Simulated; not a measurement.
Initial-state core-level shifts of neutral rutherfordium when its valence configuration changes from [Rn] 5f14 6d2 7s2. Calculated with a radial shooting solver on a logarithmic mesh with Libxc functionals: scalar-relativistic Kohn-Sham, PBE, spin-polarised, spherical densities, point nucleus; open shells are filled with parallel spins first (spin-orbit coupling, left out, can overturn this in heavy ions). Shifts are changes of the shell-averaged eigenvalues in eV (positive: less bound).

| valence | 3p | 4p | 4f | 6s |
|---|---|---|---|---|
| 5f13 6d2 7s2 7p1 | -10.012 | -9.899 | -9.947 | -7.111 |
| 5f13 6d3 7s2 | -6.832 | -6.721 | -6.770 | -3.889 |
| 5f12 6d2 7s2 7p2 | -20.754 | -20.479 | -20.583 | -14.465 |
| 5f13.5 6d2 7s2 7p0.5 | -4.894 | -4.843 | -4.866 | -3.504 |
| 5f14 6d2 7s1 7p1 | -1.613 | -1.617 | -1.616 | -1.624 |
| 5f14 6d1 7s2 7p1 | -2.901 | -2.901 | -2.900 | -2.977 |
| 5f14 6d2.5 7s1.5 | +0.472 | +0.471 | +0.471 | +0.506 |
| 5f14 6d2.5 7s1 7p0.5 | -0.285 | -0.288 | -0.288 | -0.257 |
| 5f14 6d3 7s1 | +0.955 | +0.953 | +0.953 | +1.021 |

Cost: 10 timed runs behind this took 0.55 to 0.63 s of wall time each (median 0.6 s), on one thread (processor not recorded).
